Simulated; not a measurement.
The cluster K₂Na₆⁺. The state is a doublet with charge 1. Geometry PBE0/def2-SVP, basis def2-TZVP.

```
atom   x (Å)   y (Å)   z (Å)
 Na1   0.044  -0.087  -1.225
 Na2   0.807   2.657   0.904
 Na3   3.383   0.419  -0.023
 Na4   0.647  -0.852   2.091
 Na5   1.817  -2.982  -0.539
 Na6  -2.395   0.861   1.148
  K7  -1.945   3.071  -2.386
  K8  -2.359  -3.088   0.030
```

```
run  HOMO (eV)  LUMO (eV)
  A      -5.44      -4.70
  B      -5.39      -4.49
  C      -5.36      -4.91
  D      -5.74      -4.37
  E      -6.93      -2.91
```

LC-ωPBE has ω = 0.4 bohr⁻¹. HSE06 is defined as in plane-wave codes, on full-range PBE exchange. The structure comes from a short search, and lower isomers may exist.

HOMO and LUMO are taken over both spins.

Q: The runs used HSE06, LC-ωPBE, PBE, PBE0, r2SCAN. Estimate which is which.

A: A HSE06 (range-separated); B r2SCAN (0 % exact exchange); C PBE (0 % exact exchange); D PBE0 (25 % exact exchange); E LC-ωPBE (range-separated). Exact exchange lowers occupied and raises empty levels; among semilocal functionals meta-GGAs tend to open the gap a little, and such runs are hard to tell apart. The gap grows from 0.46 eV (PBE) to 4.02 eV (LC-ωPBE). At LC-ωPBE/def2-TZVP the charge 1 doublet is spin-contaminated (final ⟨S²⟩ up to 0.99, 0.75 for a pure state).

Cost: 5 timed runs behind this (inputs of 8 atoms) took 15 s to 1.7 min of wall time each (median 31 s), on 4 threads of Arm Neoverse V1. For example: PBE/def2-TZVP single point, 15 s; r2SCAN/def2-TZVP single point, 1.7 min. The times give a sense of scale, and aren't a controlled comparison. The hosts were shared with other jobs. The program was a development build.
